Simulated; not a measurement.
Results of a calculation; reference values are marked as such.
Initial-state core-level shifts of the curium ion Cm+ when its valence configuration changes from [Rn] 5f7 7s2. Code: a radial shooting solver on a logarithmic mesh with Libxc functionals. Model: scalar-relativistic Kohn-Sham, BLYP, spin-polarised, spherical densities, finite nucleus; open shells are filled with parallel spins first (spin-orbit coupling, left out, can overturn this in heavy ions); Fermi nuclear charge, rms radius 5.8153 fm. Shifts are changes of the shell-averaged eigenvalues in eV (positive: less bound); the change of the density at the nucleus, which sets a Mossbauer isomer shift, is in e/bohr^3, on a base of 9.655e+06.

\begin{tabular}{lrrrrr}
valence & 3p & 4f & 5p & 6p & density at nucleus \\ \hline
5f7 7s1 7p1 & -1.401 & -1.402 & -1.396 & -1.314 & -246.7 \\
5f7 6d0.5 7s1.5 & +0.741 & +0.740 & +0.751 & +0.759 & -143.2 \\
5f7 6d1 7s1 & +1.471 & +1.469 & +1.492 & +1.517 & -274.4 \\
5f6 6d2 7s1 & -4.325 & -4.278 & -3.960 & -1.015 & -118.5 \\
5f7 6d1 7s0.5 7p0.5 & +0.708 & +0.704 & +0.725 & +0.755 & -405.0 \\
5f6 6d1 7s2 & -5.999 & -5.945 & -5.638 & -2.643 & +182.0 \\
5f6 7s2 7p1 & -9.172 & -9.108 & -8.799 & -5.618 & +264.3 \\
5f4 6d3 7s2 & -18.924 & -18.668 & -17.427 & -7.622 & +572.6 \\
5f7 6d2 & +2.697 & +2.693 & +2.732 & +2.747 & -541.5 \\
\end{tabular}

Run times: 10 timed runs behind this needed 0.34 to 0.37 s of wall time each (median 0.34 s), on one thread of Arm Neoverse V2. The hosts were shared, so the times are rough.
